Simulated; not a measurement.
Computed with an electronic-structure code on PBE0-D4/def2-TZVP structures; ΔE is electronic, products minus reactants. CBS: MP2 limit from def2 TZ/QZ plus the TZ coupled-cluster correction, frozen cores. This one scheme is used for every species. Functionals use def2-TZVPP. B3LYP here is the variant with VWN-RPA as its local correlation; programs differ in this. Elements past krypton have def2 core potentials. For Te outer-core shells are correlated without core-valence functions, which leaves a few kJ/mol of doubt a bond. Each species was taken in one conformer, which may not be the lowest.

Reaction (ligand exchange at the Si–S bond): `SS[SiH]1CO1` + H₂Te → `[TeH][SiH]1CO1` + `SS`

`SS[SiH]1CO1`:

```xyz
9

S     2.367    0.464    0.596
S     1.732   -0.175   -1.261
Si   -0.344   -0.379   -0.884
C    -1.112   -0.430    0.742
O    -1.131    0.821   -0.068
H     2.075    1.768    0.442
H    -0.959   -0.903   -2.122
H    -2.107   -0.838    0.906
H    -0.521   -0.328    1.649
```

H₂Te:

```xyz
3

Te   -0.035   -0.021   -0.776
H    -0.753   -0.875    0.447
H     0.789    0.896    0.330
```

`[TeH][SiH]1CO1`:

Cartesian coordinates in Å:
```
Te 0.316 -0.103 -2.581
Si 0.790 -0.015 -0.165
C -0.439 0.251 1.128
O 0.085 -1.109 0.860
H -1.307 -0.245 -2.280
H 2.232 0.256 0.028
H -1.497 0.349 0.891
H -0.181 0.616 2.119
```

`SS`:

Cartesian coordinates in Å:
```
S -0.819 0.389 0.666
S 0.812 -0.753 0.198
H -0.403 1.559 0.145
H 0.410 -1.195 -1.009
```

Is it downhill or uphill in electronic energy at CCSD(T)/CBS, and by how much? (Best estimate.)

The program gave: Nearly level: ΔE = 0.0 kJ/mol.

What do these levels give: PBE0-D4, B3LYP-D4, PBE, PBE0, B3LYP, MP2/def2-TZVPP, SCS-MP2/def2-TZVPP, CCSD(T)/def2-TZVPP, HF/def2-QZVPP, SCS-MP2/def2-QZVPP, HF/CBS(def2), CCSD/CBS(def2)? (Best estimate.)

The program gave: PBE0-D4 0.9, B3LYP-D4 4.8, PBE -1.9, PBE0 -2.0, B3LYP -0.4, MP2/def2-TZVPP 2.1, SCS-MP2/def2-TZVPP 2.6, CCSD(T)/def2-TZVPP 4.8, HF/def2-QZVPP -1.2, SCS-MP2/def2-QZVPP -0.3, HF/CBS(def2) -1.3, CCSD/CBS(def2) -1.2 kJ/mol.

Largest T1 diagnostic among the species: 0.014.

The D4 term adds +5.3 kJ/mol with B3LYP and +2.9 kJ/mol with PBE0; it sums over pairs of atoms, weighted by their polarisabilities, and B3LYP, whose exchange is more repulsive, gets the larger term.

Wall-clock times of runs on species here (3 to 9 atoms): PBE0-D4/def2-TZVPP single point (4 runs), 0.25 to 4.3 s each on 2 to 4 threads; B3LYP-D4/def2-TZVPP single point (4 runs), 0.35 to 6.5 s each on 2 to 4 threads; PBE0-D4/def2-TZVP vibrational analysis (3 runs), 1.5 s to 2.8 min each on 2 to 4 threads; PBE0-D4/def2-TZVP relaxation (4 runs), 1.4 to 49 s each on 2 to 4 threads; MP2/def2-QZVPP single point (2 runs), 23 to 24 s each on 4 threads; CCSD(T)/def2-TZVPP single point (4 runs), 0.75 s to 2.4 min each on 2 to 4 threads. They ran on Arm Neoverse V1 or Arm Neoverse V2 (where recorded). Some hosts were shared, so the times are rough. The program was a development build.
